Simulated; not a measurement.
The numbers below are computed, except where a source is named.
All-electron atom: Hf+ in [Xe] 4f14 5d1 6s2. Code: a radial shooting solver on a logarithmic mesh with Libxc functionals. Model: Dirac Kohn-Sham, PBEsol, spin-unpolarised, spherical densities, finite nucleus; open shells fill j = l - 1/2 first; Fermi nuclear charge, rms radius 5.347 fm.

Unscreened Slater integrals over Kohn-Sham orbitals (eV). Large and small components are both included. Empty in this configuration: 5d5/2.

| integral | value |
|---|---|
| F0(5d3/2,5d3/2) | 11.619 |
| F2(5d3/2,5d3/2) | 5.8557 |
| F0(5d3/2,6s1/2) | 8.9997 |
| G2(5d3/2,6s1/2) | 2.7917 |
| F0(5d3/2,4f7/2) | 15.260 |
| F2(5d3/2,4f7/2) | 3.4061 |
| G3(5d3/2,4f7/2) | 1.2289 |
| G5(5d3/2,4f7/2) | 0.93131 |
| F0(5d3/2,4f5/2) | 15.286 |
| F2(5d3/2,4f5/2) | 3.3466 |
| G1(5d3/2,4f5/2) | 1.4611 |
| G3(5d3/2,4f5/2) | 1.1823 |
| F0(5d3/2,5d5/2) | 11.421 |
| F2(5d3/2,5d5/2) | 5.7486 |
| G2(5d3/2,5d5/2) | 5.7440 |
| G4(5d3/2,5d5/2) | 3.7222 |
| F0(6s1/2,6s1/2) | 7.8822 |
| F0(6s1/2,4f7/2) | 10.297 |
| G3(6s1/2,4f7/2) | 0.33935 |
| F0(6s1/2,4f5/2) | 10.307 |
| G3(6s1/2,4f5/2) | 0.33060 |
| F0(6s1/2,5d5/2) | 8.9210 |
| G2(6s1/2,5d5/2) | 2.9317 |
| F0(4f7/2,4f7/2) | 37.199 |
| F2(4f7/2,4f7/2) | 17.598 |
| F4(4f7/2,4f7/2) | 11.026 |
| F6(4f7/2,4f7/2) | 7.9280 |
| F0(4f7/2,4f5/2) | 37.521 |
| F2(4f7/2,4f5/2) | 17.764 |
| F4(4f7/2,4f5/2) | 11.133 |
| G2(4f7/2,4f5/2) | 17.704 |
| G4(4f7/2,4f5/2) | 11.097 |
| G6(4f7/2,4f5/2) | 7.9805 |
| F0(4f7/2,5d5/2) | 14.801 |
| F2(4f7/2,5d5/2) | 3.1887 |
| F4(4f7/2,5d5/2) | 1.4831 |
| G1(4f7/2,5d5/2) | 1.3901 |
| G3(4f7/2,5d5/2) | 1.1225 |
| G5(4f7/2,5d5/2) | 0.85285 |
| F0(4f5/2,4f5/2) | 37.850 |
| F2(4f5/2,4f5/2) | 17.938 |
| F4(4f5/2,4f5/2) | 11.245 |
| F0(4f5/2,5d5/2) | 14.825 |
| F2(4f5/2,5d5/2) | 3.1316 |
| F4(4f5/2,5d5/2) | 1.4443 |
| G1(4f5/2,5d5/2) | 1.3184 |
| G3(4f5/2,5d5/2) | 1.0773 |
| G5(4f5/2,5d5/2) | 0.82130 |
| F0(5d5/2,5d5/2) | 11.234 |
| F2(5d5/2,5d5/2) | 5.6549 |
| F4(5d5/2,5d5/2) | 3.6624 |

Time and hardware: the calculation behind this took 0.27 s of wall time on one thread (processor not recorded).
